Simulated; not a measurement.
The numbers below are computed, except where a source is named.
Neutral copernicium, configuration [Rn] 5f14 6d10 7s2 (a chosen configuration; the ground configuration is not known).

Code: a radial shooting solver on a logarithmic mesh with Libxc functionals. Model: scalar-relativistic Kohn-Sham, LDA (Slater exchange, VWN5 correlation), spin-polarised, spherical densities, finite nucleus; Fermi nuclear charge, rms radius 6.07 fm (estimated from 0.836 A^(1/3) + 0.57 fm); hard spherical wall at 1.5 bohr.

Energy parts (hartree):
| part | energy |
|---|---|
| total | -46799.8153 |
| kinetic | 62354.7988 |
| electron-nucleus | -125919.2511 |
| Hartree | 17440.4276 |
| exchange-correlation | -675.7906 |

Orbitals (lengths in bohr, moments of r in powers of bohr):
| orbital | occ. | eigenvalue (hartree) | <1/r> |
|---|---|---|---|
| 1s | 2 | -7047.734 | 186.9 |
| 2s | 2 | -1427.970 | 44.13 |
| 2p | 6 | -1071.560 | 31.37 |
| 3s | 2 | -376.8472 | 15.71 |
| 3p | 6 | -281.8108 | 12.27 |
| 3d | 10 | -223.9025 | 11.03 |
| 4s | 2 | -102.1963 | 6.860 |
| 4p | 6 | -71.51871 | 5.563 |
| 4d | 10 | -49.54610 | 4.969 |
| 4f | 14 | -29.08049 | 4.606 |
| 5s | 2 | -21.62870 | 3.218 |
| 5p | 6 | -11.63261 | 2.601 |
| 5d | 10 | -3.88664 | 2.185 |
| 6s | 2 | 0.48714 | 1.550 |
| 5f | 14 | 3.17864 | 1.770 |
| 6p | 6 | 3.91673 | 1.441 |
| 6d | 10 | 7.56646 | 1.463 |
| 6f | 0 | 11.93255 | 1.574 |
| 7s | 2 | 13.14373 | 1.680 |
| 7p | 0 | 17.80189 | 1.704 |
| 7d | 0 | 22.26513 | 1.741 |

The highest occupied level is 7s at 357.66 eV. The configuration is held as typed, so some empty levels lie below it. The electron density at the nucleus is 4.038e+07 e/bohr^3 (large components only).

Timing: the calculation behind this took 0.35 s on one thread (processor not recorded).
